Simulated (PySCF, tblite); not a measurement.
Compound: C₄H₉F₃GeO.
Geometry (GFN2-xTB, Å), atoms numbered from 1 in this order:
```xyz
18
C4H9F3GeO angstrom
C      2.1514    1.0155   -0.1005
C      1.5394    0.0308    0.8895
O      0.1934   -0.3001    0.6005
C     -0.0410   -1.1130   -0.5310
C     -1.5534   -1.1784   -0.6324
Ge    -2.1794    0.5536    0.1733
F     -2.2293    0.7784    1.8822
F     -1.4730    2.0248   -0.4154
F     -3.8563    0.8344   -0.2023
H      3.0955    1.3821    0.2917
H      1.4755    1.8561   -0.2379
H      2.3391    0.5491   -1.0650
H      1.4927    0.4827    1.8824
H      2.1354   -0.8908    0.9425
H      0.4013   -2.1085   -0.3858
H      0.3872   -0.6602   -1.4325
H     -1.9684   -1.9753   -0.0204
H     -1.9189   -1.2749   -1.6506
```

Jobs on this species (18 atoms, 100 electrons) with PySCF (density fitting) and tblite. Hardware of each: an Arm Neoverse N1 with one thread, shared host. Other jobs ran on the host; a repeat could differ by tens of per cent or more.

```csv
level and settings,work,basis functions,SCF cycles,wall time
GFN2-xTB,L-BFGS relaxation,–,–,–
PBE0/pcSseg-1,"shieldings, charges and field gradients",222,12,90 s
GFN2-xTB,Hessian by finite differences,–,–,–
```

Task: Fill in the missing figures.

Result: 
